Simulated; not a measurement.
Harmonic frequencies (cm⁻¹) at PBE0-D4/def2-TZVP from the program: 55, 83, 100, 126, 186, 339, 350, 458, 514, 546, 700, 730, 756, 816, 881, 884, 913, 971, 988, 1350, 1467, 1474, 2136, 2142, 2155, 2191, 2230, 3063, 3153, 3161.

Each molecule was computed in one conformer, which needn't be the lowest.

(1) Which molecule is it?
A. `[SiH3][SiH]1[CH2][SbH]1`
B. `[SiH3][GeH2][CH2]S`
C. `CS[SiH2][GeH3]`
D. `[SiH3]S[CH2][GeH3]`

Answers

(1) C.

Wall-clock times of runs on species here: PBE0-D4/def2-TZVP vibrational analysis (4 runs), 1.7 to 4.1 min each. They ran on 4 threads of Intel Xeon 6975P-C (where recorded). Some shared hosts; development build.
